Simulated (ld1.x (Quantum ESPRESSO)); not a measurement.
How hard is this astatine (At) TM potential?

```
Element                 : At (Z = 85)
Generator               : ld1.x (Quantum ESPRESSO) 7.5
Type                    : norm-conserving Troullier–Martins (Kleinman–Bylander form)
Functional              : PBEsol
Relativity              : scalar-relativistic
Frozen core             : [Xe] 4f14 5d10
Valence charge          : 7
Reference configuration : 6s2 6p5
Partial waves           : 6s (bound): rc 1.45 bohr; 6p (bound): rc 2.00 bohr; 6d channel at 0.3 Ry: rc 2.00 bohr
Local potential         : the d channel
Core correction         : a·sin(br)/r model core inside 1.54 bohr
```

The pseudo-atom Hamiltonian at the reference potential is diagonalised in spherical Bessel functions j_l(qr) that vanish at 20 bohr, with q² up to the cutoff. All-electron valence levels (Ry): 6s -1.4284, 6p -0.4919.

Q: How do the lowest levels (Ry) of each channel move with the cutoff, and are there ghosts?

A:

| cutoff (Ry) | s #1 | s #2 | p #1 | p #2 | d #1 | f #1 | Σ f·Δε (mRy) |
| --- | --- | --- | --- | --- | --- | --- | --- |
| 8 | -15.8390 | -1.3188 | -0.4800 | 0.0279 | 0.0605 | 0.1143 | 289.2 |
| 15 | -33.3307 | -1.3333 | -0.5028 | 0.0278 | 0.0602 | 0.1143 | 240.8 |
| 25 | -39.8860 | -1.3818 | -7.9824 | -0.4920 | 0.0601 | 0.1143 | 103.4 |
| 40 | -40.9393 | -1.4233 | -13.1196 | -0.4932 | 0.0600 | 0.1143 | 14.3 |
| 55 | -41.5924 | -1.4247 | -15.0758 | -0.4933 | 0.0600 | 0.1143 | 10.8 |
| 80 | -41.7522 | -1.4285 | -15.9649 | -0.4934 | 0.0599 | 0.1143 | 3.2 |
| 110 | -41.7931 | -1.4293 | -16.0060 | -0.4934 | 0.0598 | 0.1143 | 1.5 |
| 160 | -41.7952 | -1.4298 | -16.0069 | -0.4934 | 0.0597 | 0.1143 | 0.5 |
| 400 | -41.7959 | -1.4301 | -16.0091 | -0.4934 | 0.0597 | 0.1143 | 0.0 |

Result: ghost states, extra bound levels that the all-electron valence spectrum of the same l lacks: s at -568.7 eV, p at -217.8 eV (a true bound ghost makes a file unfit for plane-wave use); 10 mRy is reached at 60 Ry and 1 mRy at 120 Ry.

Its largest configuration-test error is -317 meV.

Time and hardware: the calculation behind this took 1.6 s of wall time on one thread (processor not recorded).
